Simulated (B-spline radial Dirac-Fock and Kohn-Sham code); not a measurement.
Level of theory: Dirac-Fock (average of configuration) total-energy differences with a finite nucleus, the Breit interaction including its frequency dependence, and self-energy and vacuum-polarisation corrections; a radial B-spline solver. Electron correlation is not included.

Q: An atom or ion in its tabulated ground configuration has these computed binding energies (the last is its least bound level). Which is it?

| level | binding energy (eV) |
| --- | --- |
| K | 42813.7 |
| L1 | 7655.2 |
| L2 | 7258.0 |
| M2 | 2114.4 |
| M4 | 1728.9 |
| M5 | 1708.0 |
| N2,3 | 888.9 |

A: Pr²⁵⁺: Z = 59 with 34 electrons, [Ar] 3d10 4s2 4p4. The hydrogen-like estimate √(E/Ry) = 56.1 for the K level lies 2.9 below Z (screening lowers it, relativity raises it); the outermost level, at 888.9 eV, fixes the charge.

Q: An atom or ion in its tabulated ground configuration has these computed binding energies (the last is its least bound level). Which is it?

| level | binding energy (eV) |
| --- | --- |
| K | 144140.2 |
| L1 | 34675.7 |
| L2 | 33877.2 |
| L3 | 28525.1 |
| M1 | 14082.5 |

A: Cf⁸⁶⁺: Z = 98 with 12 electrons, [Ne] 3s2. The hydrogen-like estimate √(E/Ry) = 102.9 for the K level lies 4.9 above Z (screening lowers it, relativity raises it); the outermost level, at 14082.5 eV, fixes the charge.

Q: An atom or ion in its tabulated ground configuration has these computed binding energies (the last is its least bound level). Which is it?

```tsv
level	binding energy (eV)
K	68056.2
L1	15353.1
L2	14878.8
L3	13739.1
M1	6212.2
M2,3	5869.8
```

A: Lu⁵⁸⁺: Z = 71 with 13 electrons, [Ne] 3s2 3p1. The hydrogen-like estimate √(E/Ry) = 70.7 for the K level lies 0.3 below Z (screening lowers it, relativity raises it); the outermost level, at 5869.8 eV, fixes the charge.

Q: An atom or ion in its tabulated ground configuration has these computed binding energies (the last is its least bound level). Which is it?

| level | binding energy (eV) |
| --- | --- |
| K | 173907.9 |
| L1 | 35642.5 |
| L2 | 34584.2 |
| M1 | 10173.2 |
| M2 | 9682.0 |
| O1 | 1466.8 |
| O5 | 983.6 |

A: Hs³⁰⁺: Z = 108 with 78 electrons, [Xe] 4f14 5d10. The hydrogen-like estimate √(E/Ry) = 113.1 for the K level lies 5.1 above Z (screening lowers it, relativity raises it); the outermost level, at 983.6 eV, fixes the charge.

Q: Identify the element and charge state from the binding energies below (tabulated ground configuration; the least bound level is included).

| level | binding energy (eV) |
| --- | --- |
| L2 | 19030.7 |
| L3 | 15989.9 |
| M1 | 5361.6 |
| N2 | 1580.2 |
| N4 | 1154.4 |
| O1 | 720.4 |
| O2,3 | 626.0 |

A: Ra²²⁺: Z = 88 with 66 electrons, [Kr] 4d10 4f14 5s2 5p4.
